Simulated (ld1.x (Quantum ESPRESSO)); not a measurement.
**Logarithmic derivatives: francium (Fr), ultrasoft**

francium, ultrasoft, made with ld1.x (Quantum ESPRESSO) 7.5 (PBE, non-relativistic). Core [Xe] 4f14 5d10, reference 6s2 6p6 6d0 7s0.75 7p0.25. Waves: 6s (bound): rcut 2.85, rcutus 3.05 bohr; 7s (bound): rcut 2.85, rcutus 3.05 bohr; 6p (bound): rcut 3.85, rcutus 4.10 bohr; 7p (bound): rcut 3.85, rcutus 4.10 bohr; 6d (bound, empty): rcut 3.20, rcutus 4.35 bohr; 6d channel at 2.4 Ry: rcut 3.20, rcutus 4.35 bohr. Local part: all-electron potential smoothed inside 3.70 bohr (lloc = -1). Core correction: none. Augmentation charge: PSQ, radius 3.15 bohr.

The phase is arctan(r·u′/u) with u = r·R(r), unwrapped; energies in Ry, scanned from -4 to 5 Ry. A pole is an energy at which the radial function vanishes at the test radius. The pseudo phase is shifted by a multiple of π to meet the all-electron one at the reference energy, and phase errors are pseudo minus all-electron; the curves can meet again beyond the range given. Levels narrower than the energy grid can be missing from the lists of poles.

| channel | radius (bohr) | reference energy (Ry) | poles, all-electron | poles, pseudo | unbroken range about the reference energy with phases within 0.05 rad | phase error 1 Ry above the reference energy (rad) |
| --- | --- | --- | --- | --- | --- | --- |
| s | 4.72 | -0.15 | -1.68, 0.76, 3.84 | -1.68, 0.77, 4.04 | below 1.9 | +0.001 |
| p | 4.72 | -0.07 | -0.91, 1.27, 4.48 | -0.91, 0.33, 4.76 | -0.1 to 0.0 | -0.453 |
| d | 4.72 | -0.07 | 0.23, 2.37 | 0.22, 2.37 | below 0.9 | -0.064 |

The ghost test of this file was not conclusive. Its overlap operator is not positive definite in a basis up to 400 Ry (lowest eigenvalue s -0.06, p -687.12), so the file is unfit for use: the generalised eigenproblem breaks down once the basis is large enough, and its test numbers describe a broken file.

Phases in the d channel:

```json
{"E (Ry)": "-4.00", "all-electron": "1.464", "pseudo": "1.464"}
{"E (Ry)": "-3.52", "all-electron": "1.457", "pseudo": "1.457"}
{"E (Ry)": "-3.04", "all-electron": "1.448", "pseudo": "1.448"}
{"E (Ry)": "-2.56", "all-electron": "1.437", "pseudo": "1.436"}
{"E (Ry)": "-2.08", "all-electron": "1.421", "pseudo": "1.421"}
{"E (Ry)": "-1.60", "all-electron": "1.399", "pseudo": "1.399"}
{"E (Ry)": "-1.12", "all-electron": "1.361", "pseudo": "1.361"}
{"E (Ry)": "-0.64", "all-electron": "1.276", "pseudo": "1.275"}
{"E (Ry)": "-0.16", "all-electron": "0.498", "pseudo": "0.496"}
{"E (Ry)": "0.32", "all-electron": "-1.640", "pseudo": "-1.646"}
{"E (Ry)": "0.80", "all-electron": "-1.964", "pseudo": "-1.994"}
{"E (Ry)": "1.28", "all-electron": "-4.032", "pseudo": "-4.099"}
{"E (Ry)": "1.76", "all-electron": "-4.577", "pseudo": "-4.581"}
{"E (Ry)": "2.24", "all-electron": "-4.692", "pseudo": "-4.692"}
{"E (Ry)": "2.72", "all-electron": "-4.763", "pseudo": "-4.764"}
{"E (Ry)": "3.20", "all-electron": "-4.851", "pseudo": "-4.862"}
{"E (Ry)": "3.68", "all-electron": "-5.138", "pseudo": "-5.414"}
{"E (Ry)": "4.16", "all-electron": "-7.393", "pseudo": "-7.616"}
{"E (Ry)": "4.64", "all-electron": "-7.720", "pseudo": "-7.779"}
```

Time and hardware: the run behind this took 1.9 s (wall time) on one thread (processor not recorded).
